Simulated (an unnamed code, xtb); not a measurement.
C3H7ClO2Si: 4 structures ranked

4 gas-phase structures of C3H7ClO2Si, from a drawn sample of its isomers (lower ones may exist). Each was relaxed with GFN2-xTB; where two conformers were screened, the lower at r2SCAN-D4/def2-SVP is listed:

A. `CC(=O)O[Si@H](C)Cl`, a singlet
B. `CCC(=O)O[SiH2]Cl`, a singlet
C. `C[Si]1(Cl)OCCO1`, a singlet
D. `C=CO[Si@H](Cl)OC`, a singlet

Task: Which do you expect lowest at r2SCAN-D4/def2-SVP, and how would the others follow?

Result: Calculated order at r2SCAN-D4/def2-SVP: C (0.000), A (0.188), B (0.742), D (1.233) eV.

Energies above the lowest of each column, in eV; the last columns are at PBE0-D3(BJ)/def2-SVP geometries and were run for some of them only (a dash: not run or not comparable):

```
structure  GFN2-xTB  HF/STO-3G  r2SCAN-D4/def2-SVP  PBE0-D3(BJ)/def2-SVP  CCSD(T)/def2-SVP + ΔMP2/def2-TZVPP
        C     0.000      0.000               0.000                 0.000                               0.000
        A     0.523      1.178               0.188                 0.267                               0.514
        B     0.220      1.726               0.742                 0.795                                   –
        D     0.473      2.718               1.233                     –                                   –
```

Every level run on C puts it lowest or level with the lowest. Some further structures that were screened fall inside this span and aren't listed. Flexible structures stand in one conformer each, not always the lowest. Frequencies (GFN2-xTB) were run for A, C alone. The ΔMP2 step shifts differences by up to 0.375 eV, which makes them less sure. ΔMP2 is the change of the MP2 energy from the smaller to the larger basis.

Over these structures GFN2-xTB departs from r2SCAN-D4/def2-SVP by 0.405 eV on average once a common shift is removed. The r2SCAN-D4/def2-SVP energy: about 1.6 s on a shared host (unnamed code).

Hardware used for the timed runs behind this: 4 threads of Arm Neoverse V2. The machines were shared, and the unnamed code was a development build.
